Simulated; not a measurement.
Reaction (ligand exchange at a Ge–C bond): `[SiH3]C[CH2][GeH3]` + `O=C[SeH]` → `O=C[Se][GeH3]` + `CC[SiH3]`

Program: an electronic-structure code. Geometries: PBE0-D4/def2-TZVP. ΔE: electronic, gas phase. CCSD(T)/CBS adds triple-zeta CCSD(T) − MP2 to the extrapolated MP2 energy (def2 sets, frozen cores). DFT in def2-TZVPP. For Ge, Se outer-core shells are correlated without core-valence functions, which leaves a few kJ/mol of doubt a bond. Scalar relativity is left out up to krypton. Each species was taken in one conformer, which may not be the lowest.

```csv
species,B2PLYP energy (Eh)
`[SiH3]C[CH2][GeH3]`,-2448.17323
`O=C[SeH]`,-2515.65988
`O=C[Se][GeH3]`,-4593.51767
`CC[SiH3]`,-370.34872
```

Q: Work out ΔE.

A: ΔE = (-4593.51767) + (-370.34872) − (-2448.17323) − (-2515.65988) = -0.03328 Eh = -0.91 eV. CCSD(T)/CBS gives -0.87 eV.

Largest T1 diagnostic among the species: 0.015.

In def2-TZVPP, CCSD(T) changes the Hartree–Fock value by +0.10 eV (the triples alone add −0.00 eV) and MP2 changes it by +0.07 eV.

Wall times of runs on species here: PBE0-D4/def2-TZVP vibrational analysis (2 runs), 69 s to 1.7 min each. They ran on 2 threads of Arm Neoverse N1 (where recorded). Some shared hosts; development build.
